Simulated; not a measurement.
All-electron atom: U3+ in [Xe] 4f14 5d10 5f3 6s1 6p6 7s1 (not the ground configuration).

All-electron calculation, scalar-relativistic Kohn-Sham, r2SCAN, spin-unpolarised, spherical densities, finite nucleus; meta-GGA in the generalised Kohn-Sham scheme; Fermi nuclear charge, rms radius 5.8571 fm. Program: a radial shooting solver on a logarithmic mesh with Libxc functionals.

Energy parts (eV):
| part | energy |
|---|---|
| total | -760869.92 |
| kinetic | 893621.97 |
| electron-nucleus | -1922350.71 |
| Hartree | 280676.68 |
| exchange-correlation | -12817.87 |

Orbitals (lengths in bohr, moments of r in powers of bohr; <r^-3> diverges for s and p1/2):
| orbital | occ. | eigenvalue (eV) | <r^-3> |
|---|---|---|---|
| 1s | 2 | -116080.4 | - |
| 2s | 2 | -21765.70 | - |
| 2p | 6 | -18097.26 | 47520 |
| 3s | 2 | -5532.271 | - |
| 3p | 6 | -4510.022 | 11550 |
| 3d | 10 | -3618.222 | 1280 |
| 4s | 2 | -1440.074 | - |
| 4p | 6 | -1104.877 | 3034 |
| 4d | 10 | -764.8586 | 306.9 |
| 4f | 14 | -405.0487 | 68.34 |
| 5s | 2 | -343.2720 | - |
| 5p | 6 | -239.9518 | 708.7 |
| 5d | 10 | -129.5106 | 58.87 |
| 5f | 3 | -30.3713 | 6.147 |
| 6s | 1 | -76.1960 | - |
| 6p | 6 | -50.2185 | 124.8 |
| 7s | 1 | -23.3002 | - |

The highest occupied level is 7s at -23.300 eV. The density falls to 0.001 e/bohr^3 at r = 4.25 bohr. The electron density at the nucleus is 6.762e+06 e/bohr^3 (large components only).

Run time: the run behind this took 0.21 s on one thread (processor not recorded).
